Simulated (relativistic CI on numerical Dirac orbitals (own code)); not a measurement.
Energy levels of Am48+

These numbers are calculated, not measured: Dirac-Coulomb-Breit CI, orbitals from a KLI potential per configuration, model QED, unscaled Slater integrals (own radial code, finite nucleus).

Configuration list (outside the closed core [Ar] 3d10): 4s2.4p6.4d10.4f, 4s2.4p6.4d9.4f2, 4s2.4p5.4d10.4f2, 4s2.4p6.4d10.5s, 4s2.4p6.4d10.5p, 4s2.4p4.4d10.4f3, 4s.4p6.4d10.4f2, 4s2.4p6.4d9.4f.5s, 4s2.4p6.4d10.5d, 4s2.4p6.4d8.4f2.5s, 4s2.4p6.4d9.5s2, 4s2.4p6.4d10.5f, 4s2.4p6.4d9.4f.5p, 4p6.4d10.4f3, 4s2.4p6.4d9.5s.5p, 4s2.4p6.4d10.5g. Levels of other configurations are missing.

The lowest level is 4s2.4p6.4d10.4f 2F°_5/2, with 100 % of that term; Hund's rules for 4s2.4p6.4d10.4f give 2F° with J = 5/2, in agreement.

| No. | Configuration | Term | J | E (cm⁻¹) | % | Next component (%) | jj configuration (%) |
| --- | --- | --- | --- | --- | --- | --- | --- |
| 1 | 4s2.4p6.4d10.4f | 2F° | 5/2 | 0 | 100 |  | 4f5/2 (100) |
| 2 | 4s2.4p6.4d10.4f | 2F° | 7/2 | 149023 | 100 |  | 4f7/2 (100) |
| 3 | 4d9.4f2(3H) | 4F | 3/2 | 2409691 | 87 | 10 2D | 4d5/2^5 4f5/2^2 (92) |
| 4 | 4d9.4f2(3H) | 4F | 5/2 | 2410999 | 40 | 30 4G | 4d5/2^5 4f5/2^2 (97) |
| 5 | 4d9.4f2(3H) | 4G | 7/2 | 2439612 | 36 | 22 2F | 4d5/2^5 4f5/2^2 (94) |
| 6 | 4d9.4f2(3H) | 2K | 13/2 | 2458690 | 45 | 33 4K | 4d5/2^5 4f5/2^2 (99) |
| 7 | 4d9.4f2(3H) | 4H | 9/2 | 2474025 | 33 | 23 2G | 4d5/2^5 4f5/2^2 (97) |
| 8 | 4d9.4f2(3F) | 4F | 5/2 | 2482265 | 24 | 23 4G | 4d5/2^5 4f5/2^2 (94) |
| 9 | 4d9.4f2(3H) | 4I | 11/2 | 2490026 | 32 | 26 2I | 4d5/2^5 4f5/2^2 (98) |
| 10 | 4d9.4f2(3F) | 4D | 3/2 | 2511376 | 38 | 19 4F | 4d5/2^5 4f5/2^2 (91) |
| 11 | 4d9.4f2(3H) | 4G | 7/2 | 2516835 | 35 | 22 2F | 4d5/2^5 4f5/2^2 (94) |
| 12 | 4d9.4f2(3F) | 4P | 1/2 | 2532594 | 57 | 24 4D | 4d5/2^5 4f5/2^2 (89) |
| 13 | 4d9.4f2(3F) | 2H | 9/2 | 2544726 | 29 | 26 4H | 4d5/2^5 4f5/2^2 (95) |
| 14 | 4d9.4f2(3H) | 4F | 7/2 | 2550171 | 41 | 25 4D | 4d5/2^5 4f5/2 4f7/2 (97) |
| 15 | 4d9.4f2(3F) | 4F | 9/2 | 2575828 | 46 | 34 4G | 4d5/2^5 4f5/2 4f7/2 (91) |
| 16 | 4d9.4f2(3H) | 4K | 15/2 | 2580569 | 71 | 24 2K | 4d5/2^5 4f5/2 4f7/2 (100) |
| 17 | 4d9.4f2(3H) | 4F | 5/2 | 2582114 | 44 | 36 2F | 4d5/2^5 4f5/2 4f7/2 (92) |
| 18 | 4d9.4f2(3F) | 4H | 11/2 | 2598427 | 50 | 34 4G | 4d5/2^5 4f5/2 4f7/2 (98) |
| 19 | 4d9.4f2(1I) | 2G | 7/2 | 2600508 | 37 | 35 4D | 4d5/2^5 4f5/2 4f7/2 (96) |
| 20 | 4d9.4f2(3F) | 4H | 13/2 | 2610061 | 41 | 32 2I | 4d5/2^5 4f5/2 4f7/2 (98) |
| 21 | 4d9.4f2(3P) | 4D | 5/2 | 2618879 | 28 | 25 2F | 4d5/2^5 4f5/2 4f7/2 (63) |
| 22 | 4d9.4f2(3H) | 2H | 9/2 | 2624669 | 45 | 30 2G | 4d5/2^5 4f5/2 4f7/2 (98) |
| 23 | 4d9.4f2(1I) | 2L | 17/2 | 2626068 | 60 | 40 4K | 4d5/2^5 4f5/2 4f7/2 (91) |
| 24 | 4d9.4f2(3H) | 4I | 13/2 | 2634442 | 41 | 26 2K | 4d5/2^5 4f5/2 4f7/2 (100) |
| 25 | 4d9.4f2(3F) | 4D | 5/2 | 2634722 | 35 | 19 2D | 4d5/2^5 4f5/2^2 (49) |
| 26 | 4d9.4f2(3H) | 4G | 9/2 | 2637984 | 50 | 21 2H | 4d5/2^5 4f5/2 4f7/2 (96) |
| 27 | 4d9.4f2(1G) | 2H | 11/2 | 2638228 | 33 | 25 2I | 4d5/2^5 4f5/2 4f7/2 (99) |
| 28 | 4d9.4f2(1G) | 2D | 3/2 | 2638634 | 61 | 14 2P | 4d5/2^5 4f5/2 4f7/2 (94) |
| 29 | 4d9.4f2(3F) | 2G | 7/2 | 2642105 | 30 | 28 2F | 4d5/2^5 4f5/2 4f7/2 (92) |
| 30 | 4d9.4f2(3F) | 4D | 1/2 | 2648198 | 44 | 39 2P | 4d5/2^5 4f5/2 4f7/2 (97) |

Energies count from the lowest computed level; ° marks odd parity. Percentages are summed over parent terms; the parents shown are those of the largest component, closed shells are left out there. Filled j subshells are mostly left out of the jj labels.

The mean weight of the leading LS term, summed over parents, in these 30 levels is 47 %, and that of the leading jj configuration (from the same eigenvectors) 93 %, so the LS labels are nominal.

At this charge energies of transitions that change n are usually good to better than 1 %, and those within a shell (Δn = 0) to a few per cent.

LS names give the leading component of a level, which can be under half, so a name can repeat, a term be missing and a line seem to break the LS rules.

Cost: the calculation behind this needed 1.2 s of wall time on one thread (processor not recorded).
